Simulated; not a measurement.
Neutral roentgenium, configuration [Hg] 5f14 6p5 6d10 7s1 6f1 (a chosen configuration; the ground configuration is not known). Method: Dirac Kohn-Sham, exchange-only LDA, spin-unpolarised, spherical densities, finite nucleus; open shells fill j = l - 1/2 first; Fermi nuclear charge, rms radius 6.05 fm (estimated from 0.836 A^(1/3) + 0.57 fm); computed with a radial shooting solver on a logarithmic mesh with Libxc functionals.

Spin-orbit splittings of the eigenvalues, e(l+1/2) - e(l-1/2), with zeta = 2 splitting/(2l+1) and mean radii in bohr:

[
 {"shell": "2p", "occ.": "6", "splitting (eV)": "10290", "zeta (eV)": "6858", "<r> j=l-1/2": "0.03188", "<r> j=l+1/2": "0.04509"},
 {"shell": "3p", "occ.": "6", "splitting (eV)": "2481", "zeta (eV)": "1654", "<r> j=l-1/2": "0.1004", "<r> j=l+1/2": "0.1239"},
 {"shell": "3d", "occ.": "10", "splitting (eV)": "429.3", "zeta (eV)": "171.7", "<r> j=l-1/2": "0.1056", "<r> j=l+1/2": "0.1121"},
 {"shell": "4p", "occ.": "6", "splitting (eV)": "703.9", "zeta (eV)": "469.2", "<r> j=l-1/2": "0.2285", "<r> j=l+1/2": "0.2717"},
 {"shell": "4d", "occ.": "10", "splitting (eV)": "114.9", "zeta (eV)": "45.95", "<r> j=l-1/2": "0.2632", "<r> j=l+1/2": "0.2747"},
 {"shell": "4f", "occ.": "14", "splitting (eV)": "33.66", "zeta (eV)": "9.617", "<r> j=l-1/2": "0.2540", "<r> j=l+1/2": "0.2594"},
 {"shell": "5p", "occ.": "6", "splitting (eV)": "200.7", "zeta (eV)": "133.8", "<r> j=l-1/2": "0.4695", "<r> j=l+1/2": "0.5553"},
 {"shell": "5d", "occ.": "10", "splitting (eV)": "28.56", "zeta (eV)": "11.42", "<r> j=l-1/2": "0.5887", "<r> j=l+1/2": "0.6148"},
 {"shell": "5f", "occ.": "14", "splitting (eV)": "5.852", "zeta (eV)": "1.672", "<r> j=l-1/2": "0.7223", "<r> j=l+1/2": "0.7399"},
 {"shell": "6p", "occ.": "5", "splitting (eV)": "40.69", "zeta (eV)": "27.12", "<r> j=l-1/2": "1.018", "<r> j=l+1/2": "1.255"},
 {"shell": "6d", "occ.": "10", "splitting (eV)": "3.071", "zeta (eV)": "1.228", "<r> j=l-1/2": "1.675", "<r> j=l+1/2": "1.811"},
 {"shell": "6f", "occ.": "1", "splitting (eV)": "0.00001107", "zeta (eV)": "3.161e-06", "<r> j=l-1/2": "20.18", "<r> j=l+1/2": "20.18"},
 {"shell": "7p", "occ.": "0", "splitting (eV)": "3.245", "zeta (eV)": "2.163", "<r> j=l-1/2": "2.971", "<r> j=l+1/2": "3.926"},
 {"shell": "7d", "occ.": "0", "splitting (eV)": "0.03589", "zeta (eV)": "0.01436", "<r> j=l-1/2": "10.40", "<r> j=l+1/2": "10.95"}
]

The calculation behind this took 0.21 s of wall time on one thread (processor not recorded).
